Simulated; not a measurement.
The gradient vanishes at this geometry of CH5Si2 (charge -1).

```xyz
8

Si    -0.0913     0.4159     0.3197
Si     2.0704    -0.4370     0.1540
C     -1.6859    -0.2651     0.1082
H     -0.2126     1.7322     1.0747
H      2.5782     0.8116    -0.5960
H      1.7912    -1.2891    -1.0978
H     -2.5936     0.2484     0.4407
H     -1.8563    -1.2170    -0.4036
```
Charge -1, spin multiplicity 1.

Task: A frequency calculation with PBE-D3(BJ)/def2-TZVPD, restricted follows. What does it show?

Result: Minimum. Vibrational wavenumbers (cm⁻¹): 142, 160, 270, 379, 499, 522 (the lowest ones). The finite-difference Hessian keeps the D3 coordination weights fixed. Another start of this set ends 0.312 eV lower at this level ([H]/[Si-]=[SiH]/C; Cs).
